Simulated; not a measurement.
A set of 12 reactions (ligand exchange), with CCSD(T)/CBS values in kJ/mol:

```csv
reaction,ΔE
`C[SiH2][SiH2]Br` + `[NH2][SnH3]` → `C[SiH2][NH][SnH3]` + `[SiH3]Br`,-61.5
`CO[Si@H](Cl)[Si@H](O)Cl` + `[OH][GeH3]` → `O[SiH](Cl)[O][GeH3]` + `CO[SiH2]Cl`,-149.2
`CN[SiH2][SiH2]N` + CH₃OH → `CO[SiH2]N` + `CN[SiH3]`,-121.2
`BN[SiH2]O` + `CN[SiH3]` → `CN([SiH3])[SiH2]O` + `BN`,-16.8
`O[SiH2][SiH2]F` + `N[SiH2][AlH2]` → `O[SiH2]N[SiH2][AlH2]` + `F[SiH3]`,-95.4
`C[O][SnH2][NH2]` + HBr → `[NH2][SnH2][Br]` + CH₃OH,-84.1
`CBCCF` + `CCS` → `CBSCC` + `CCF`,-99.5
`F[SiH2]C(F)[SiH3]` + `N=C(N)[SeH]` → `N=C(N)[Se][SiH3]` + `FC[SiH2]F`,-76.1
`C[SiH2][SiH]1[CH2][AlH]1` + `NB(O)F` → `C[SiH2]OB(N)F` + `[CH2]1[AlH][SiH2]1`,-91.2
`CB(F)OC(C)=O` + `C=N` → `C=NB(C)F` + `CC(=O)O`,32.9
`OB(S)Cl` + CH₃OH → `COB(O)Cl` + H₂S,-66.0
`[SiH3]N[SiH2]O[SiH3]` + `[SiH3][NH][GeH3]` → `[SiH3][N]([SiH3])[GeH3]` + `O[SiH2]N[SiH3]`,44.5
```

Isolated molecules relaxed with PBE0-D4/def2-TZVP; ΔE leaves out vibrations. CCSD(T)/CBS is the MP2 limit (def2-TZVPP, def2-QZVPP) plus CCSD(T) − MP2 in def2-TZVPP, frozen cores. This one scheme is used for every species. Functionals use def2-TZVPP. B3LYP here is the variant with VWN-RPA as its local correlation; programs differ in this. def2 core potentials past Kr. For Br, Ge, Se, Sn outer-core shells are correlated without core-valence functions, which leaves a few kJ/mol of doubt a bond. Scalar relativity is left out up to krypton. Each species was taken in one conformer, which may not be the lowest.

Q: Give the mean, mean absolute and largest difference (level minus CCSD(T)/CBS, kJ/mol) for: r2SCAN-D4, B3LYP-D4, ωB97X-V, ωB97M-V, B2PLYP, r2SCAN, PBE0, HF/def2-TZVPP, CCSD/def2-TZVPP, CCSD(T)/def2-TZVPP, MP2/def2-QZVPP, SCS-MP2/def2-QZVPP, MP2/CBS(def2), CCSD/CBS(def2). (An estimate is asked.)

A: Computed: 
| level | mean | mean absolute | largest |
| --- | --- | --- | --- |
| r2SCAN-D4 | 1.8 | 4.4 | -10.1 |
| B3LYP-D4 | 1.0 | 3.6 | -9.6 |
| ωB97X-V | 2.0 | 3.0 | 6.4 |
| ωB97M-V | -1.0 | 2.7 | -5.8 |
| B2PLYP | -1.2 | 3.4 | -7.2 |
| r2SCAN | 1.7 | 4.4 | -10.9 |
| PBE0 | 5.5 | 9.8 | 18.9 |
| HF/def2-TZVPP | -7.5 | 15.4 | -31.8 |
| CCSD/def2-TZVPP | -0.5 | 3.4 | -6.2 |
| CCSD(T)/def2-TZVPP | 0.3 | 1.7 | 5.8 |
| MP2/def2-QZVPP | -4.1 | 4.5 | -9.4 |
| SCS-MP2/def2-QZVPP | -4.0 | 4.9 | -11.4 |
| MP2/CBS(def2) | -4.0 | 4.7 | -8.2 |
| CCSD/CBS(def2) | -0.9 | 2.6 | -5.3 |

The largest T1 diagnostic in the set is 0.015, for `CC(=O)O` (customary mark 0.02).

CCSD(T)/CBS is a level of theory with its own doubt, and the functionals carry their triple-zeta basis error, so these figures describe this set and don't rank the functionals.

Wall times of runs on species here (2 to 15 atoms): PBE0-D4/def2-TZVPP single point (45 runs), 0.25 to 14 s each on 2 to 4 threads, plus one NVIDIA H100 GPU for 6 of the runs; B97M-V/def2-TZVPP single point (26 runs), 0.55 to 13 s each on 2 to 4 threads; CCSD(T)/def2-QZVPP single point (11 runs), 6.5 to 89 s each on 2 to 4 threads, plus one NVIDIA H100 GPU for 3 of the runs; PBE0-D4/def2-TZVP vibrational analysis (26 runs), 2.9 s to 4 min each on 2 to 4 threads. They ran on various AMD EPYC, Arm Neoverse and Intel Xeon processors (where recorded). Some hosts and some GPUs were shared with other jobs. The program was a development build.
